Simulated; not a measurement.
Two structures of C₂H₇AlO₂, closed shell, reached by relaxing down either side of one saddle point (PBE0-D4/def2-TZVP). Energies are electronic, without zero-point energy. Program: an electronic-structure code. Basis: def2-TZVPP and def2-QZVPP. Cores are frozen in the correlated methods. Extrapolation: Hartree–Fock as exp(−7.88 √X), correlation as X^−2.97. First:

```
12
angstrom
Al -0.1863 0.3923 0.8249
C 1.4845 -0.5655 1.0444
O -1.0408 0.4301 -0.6330
C -0.8392 -0.1172 -1.9003
H 0.0859 -0.7053 -1.9676
O -0.8499 1.2391 2.1340
H 2.2353 -0.2299 0.3229
H 1.3501 -1.6396 0.8844
H 1.8936 -0.4250 2.0472
H -1.6735 -0.7751 -2.1677
H -0.7861 0.6767 -2.6534
H -1.6735 1.7192 2.0640
```

Second:

Al1  (-0.632, 2.062, 1.339)
C2  (1.603, -1.338, 0.104)
O3  (-1.450, 0.601, -0.624)
C4  (-0.710, 0.591, -1.571)
H5  (0.615, -1.699, 0.386)
O6  (-1.904, 1.439, 2.293)
H7  (1.723, -1.399, -0.979)
H8  (2.364, -1.955, 0.580)
H9  (1.721, -0.305, 0.432)
H10  (-0.923, -0.037, -2.453)
H11  (0.206, 1.207, -1.593)
H12  (-2.613, 0.833, 2.086)
(Å)

(1) Which bonds change from the first to the second?

(2) Give the saddle point's structure and its height above each. (Judge from chemistry; the value comes from the calculation.)

The search had been set up for a ring closure by C–H transfer (forming C2–H5, Al1–C4, breaking Al1–C2, C4–H5); from that guess it ended on this step instead.

No T1 diagnostic of these runs exceeds 0.021. The restricted Hartree–Fock reference is unstable towards an unrestricted one at one or more of these structures. A large double-excitation amplitude points to some diradical character; no triplet was computed.

## Answers

(1) C₂H₇AlO₂ ([CH3][O][Al]([CH3])[OH]) → AlHO ([OH][Al]) + CH₂O ([CH2][O]) + CH₄; bonds formed: C2–H5; bonds broken: Al1–C2, Al1–O3, C4–H5.

(2) The calculation gives: 96.55 kcal/mol above the first and 29.86 kcal/mol above the second (CCSD(T) at an estimated basis limit (MP2 extrapolated from triple and quadruple zeta, plus CCSD(T) − MP2 in triple zeta)).
Al1  (-0.621, 0.627, 1.226)
C2  (1.506, -0.848, 0.130)
O3  (-1.216, 0.609, -0.451)
C4  (-0.549, 0.007, -1.419)
H5  (0.537, -0.467, -0.679)
O6  (-1.615, 1.450, 2.338)
H7  (1.986, -1.330, -0.726)
H8  (1.295, -1.594, 0.888)
H9  (2.165, -0.083, 0.525)
H10  (-0.985, -0.918, -1.807)
H11  (-0.065, 0.658, -2.152)
H12  (-2.439, 1.887, 2.127)
(Å)

Labels in which every atom is bracketed show which atoms are joined, not bond orders.

For scale, one of the runs: CCSD(T)/def2-TZVPP, 264 basis functions, launched by `dft run in.yaml --threads 8 --pin off --events-out ev --progress --plain --max-ram 19148MiB`. Time: 110 s of wall clock on 8 CPU threads of an Arm Neoverse V1; the host was shared. Peak host memory: 6.5 GiB.
